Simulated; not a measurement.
Spin states of [BeCl]+ ([Be+][Cl]). Each multiplicity (1, 3) was relaxed separately, from its own PBE0/def2-TZVP geometry; that of the singlet:

```xyz
2

Be    -0.4766    -0.5261    -0.4897
Cl     0.4766     0.5261     0.4897
```

Charge 1. Energies are electronic, without zero-point terms. Only these multiplicities were tried. The multiplicity alone is fixed; the spatial state is the one that the search reached.

Task: Give the order of the spin states from frozen-core CCSD(T)/def2-TZVP (unrestricted).

Result: Singlet < triplet. The singlet lies lowest; the triplet follows 73.8 kcal/mol above it.

| state | ΔE (kcal/mol) | <S²> of the reference | point group | bonding | Hessian |
|---|---|---|---|---|---|
| singlet | 0.0 | 0.00 | C∞v | same bonds | minimum |
| triplet | 73.8 | 2.01 | C∞v | same bonds | minimum |

- singlet: Bond lengths (Å): Be1–Cl2 1.739.
- triplet: Bonds (Å): Be1–Cl2 2.147.

Frozen core orbitals: 5, fewer than the noble-gas cores hold.
